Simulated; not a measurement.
A set of 12 reactions (ligand exchange), with CCSD(T)/CBS values in kJ/mol:

```
                                                                   reaction     ΔE
    `C[Si](C)(C)[Ga]([Cl])[Cl]` + HCl → `[Cl][Ga]([Cl])[Cl]` + `C[SiH](C)C`  -66.1
                                     `[F][MgH]` + CH₃OH → `C[O][MgH]` + H–F   58.7
                  `[NH2][GeH]1[O][AlH]1` + H–F → `[F][GeH]1[O][AlH]1` + NH₃  -50.8
                `CB[SiH2][SiH2][AlH2]` + H–F → `F[SiH2][AlH2]` + `CB[SiH3]`  -87.3
                  `C=C[SiH2][S][GeH3]` + HBr → `C=C[SiH2]Br` + `[SH][GeH3]`  -26.9
`[NH]=[V]([NH2])([NH2])[F]` + `CNC` → `C[N](C)[V](=[NH])([NH2])[NH2]` + H–F   54.0
`CN([SiH2]F)[SiH](O)O` + `O[SiH](F)S` → `O[SiH](O)S[SiH](O)F` + `CN[SiH2]F`   -7.1
                    `B[CH2][AlH][CH3]` + `OBF` → `BOBF` + `[CH3][AlH][CH3]`  -69.5
                                         `CCB(O)S` + HBr → `CCB(S)Br` + H₂O   35.0
                   `[OH][InH][ZnH]` + `BNC` → `B[N](C)[ZnH]` + `[OH][InH2]`   53.0
                        `C[AsH][SiH3]` + `N[SiH3]` → `C[AsH]N[SiH3]` + SiH₄   43.9
 `O[SiH](O)[O][GeH3]` + `O[SiH](F)S` → `O[SiH](O)S[SiH](O)F` + `[OH][GeH3]`   56.8
```

Isolated molecules relaxed with PBE0-D4/def2-TZVP; ΔE leaves out vibrations. CCSD(T)/CBS adds triple-zeta CCSD(T) − MP2 to the extrapolated MP2 energy (def2 sets, frozen cores). This one scheme is used for every species. DFT in def2-TZVPP. B3LYP here is the variant with VWN-RPA as its local correlation; programs differ in this. Elements past krypton have def2 core potentials. For As, Br, Ga, Ge, In, Mg, V outer-core shells are correlated without core-valence functions, which leaves a few kJ/mol of doubt a bond. Scalar relativity is left out up to krypton. One conformer a species, not always the lowest.

Q: Give the mean, mean absolute and largest difference (level minus CCSD(T)/CBS, kJ/mol) for: PBE-D4, r2SCAN-D4, PBE0-D4, B3LYP-D4, ωB97X-V, ωB97M-V, B2PLYP, PBE, SCS-MP2/def2-TZVPP, MP2/def2-QZVPP, SCS-MP2/def2-QZVPP, HF/CBS(def2), MP2/CBS(def2), CCSD/CBS(def2). (Best estimate.)

A: Computed: 
```
             level  mean  mean absolute  largest
            PBE-D4   4.7           11.3     22.3
         r2SCAN-D4   1.9            7.2     27.2
           PBE0-D4   4.2            8.5     21.7
          B3LYP-D4   1.7            6.9     24.4
           ωB97X-V   1.0            7.6     33.3
           ωB97M-V   1.5            6.0     27.6
            B2PLYP  -0.9            8.5     22.5
               PBE   4.2           11.4     33.6
SCS-MP2/def2-TZVPP  -2.9            6.7    -18.1
    MP2/def2-QZVPP  -2.7            3.5     -9.8
SCS-MP2/def2-QZVPP  -3.1            5.4    -18.2
      HF/CBS(def2)  -3.2           27.3    -65.6
     MP2/CBS(def2)  -2.6            3.7    -12.2
    CCSD/CBS(def2)   0.4            4.2     10.5
```

The largest T1 diagnostic in the set is 0.031, for `[NH]=[V]([NH2])([NH2])[F]` (customary mark 0.02).

CCSD(T)/CBS is a level of theory with its own doubt, and the functionals carry their triple-zeta basis error, so these figures describe this set and don't rank the functionals.

Wall-clock times of runs on species here (2 to 18 atoms): PBE-D4/def2-TZVPP single point (42 runs), 0.2 to 9.5 s each on 2 to 4 threads, plus one NVIDIA H100 GPU for 5 of the runs; B3LYP-D4/def2-TZVPP single point (42 runs), 0.25 to 12 s each on 2 to 4 threads, plus one NVIDIA H100 GPU for 5 of the runs; B97M-V/def2-TZVPP single point (38 runs), 0.45 to 17 s each on 2 to 4 threads, plus one NVIDIA H100 GPU for 3 of the runs; CCSD(T)/def2-QZVPP single point (12 runs), 0.75 to 87 s each on 2 to 4 threads, plus one NVIDIA H100 GPU for one of the runs; PBE0-D4/def2-TZVP relaxation (42 runs), 0.65 s to 1.9 min each on 2 to 4 threads, plus one NVIDIA H100 GPU for 6 of the runs; PBE0-D4/def2-TZVP vibrational analysis (37 runs), 0.8 s to 5.3 min each on 2 to 4 threads, plus one NVIDIA H100 GPU for 2 of the runs. They ran on various AMD EPYC, Arm Neoverse and Intel Xeon processors (where recorded). Some hosts and some GPUs were shared with other jobs. The program was a development build.
